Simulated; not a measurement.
`CNBO` + `[NH2][Sn][SH]` → `C[S][Sn][NH2]` + `NBO`  (substitution at a C–N bond)

Calculated with an electronic-structure code (gas phase, PBE0-D4/def2-TZVP geometries, no zero-point term in ΔE). CCSD(T)/CBS adds triple-zeta CCSD(T) − MP2 to the extrapolated MP2 energy (def2 sets, frozen cores). This one scheme is used for every species. DFT in def2-TZVPP. HSE06 is defined as in plane-wave codes. Elements past krypton have def2 core potentials. For Sn outer-core shells are correlated without core-valence functions, which leaves a few kJ/mol of doubt a bond. One conformer a species, not always the lowest.

Question: Is it downhill or uphill in electronic energy at CCSD(T)/CBS, and by how much? (Best estimate.)

Answer: Computed: Downhill: ΔE = -0.15 eV.

Question: What do these levels give: LDA (SPW92), PBE-D4, r2SCAN-D4, HSE06-D4, BHLYP-D4, ωB97X-V, BLYP, HSE06, CCSD/def2-SVP, SCS-MP2/def2-TZVPP, CCSD(T)/def2-TZVPP, MP2/CBS(def2)? (An estimate is asked.)

Answer: the program gave: LDA (SPW92) -0.10, PBE-D4 -0.15, r2SCAN-D4 -0.14, HSE06-D4 -0.13, BHLYP-D4 -0.12, ωB97X-V -0.10, BLYP -0.09, HSE06 -0.10, CCSD/def2-SVP 0.05, SCS-MP2/def2-TZVPP -0.12, CCSD(T)/def2-TZVPP -0.12, MP2/CBS(def2) -0.20 eV.

Largest T1 diagnostic among the species: 0.016.

The D4 term adds −0.05 eV with B3LYP and −0.03 eV with PBE0; it sums over pairs of atoms, weighted by their polarisabilities, and B3LYP, whose exchange is more repulsive, gets the larger term. In def2-TZVPP, CCSD(T) changes the Hartree–Fock value by −0.10 eV (the triples alone add −0.03 eV) and MP2 changes it by −0.14 eV. Leaving LDA and LC-ωPBE aside and taking each functional with its dispersion term where it has one, the values, not all of them listed here, spread over 0.07 eV, from revPBE-D4 to CAM-B3LYP-D4.

B3LYP here is the variant with VWN-RPA as its local correlation; programs differ in this.

Wall times of runs on species here (6 to 10 atoms): LC-wPBE/def2-TZVPP single point (3 runs), 1.1 to 2.1 s each; BHLYP-D4/def2-TZVPP single point (4 runs), 1 to 2.6 s each; r2SCAN-D4/def2-TZVPP single point (4 runs), 1.7 to 4.2 s each; PBE0-D4/def2-TZVP vibrational analysis (4 runs), 44 s to 1.8 min each. They ran on 2 to 4 threads of AMD EPYC 9B45 or Arm Neoverse V2 (where recorded). Some hosts were shared with other jobs. The program was a development build.
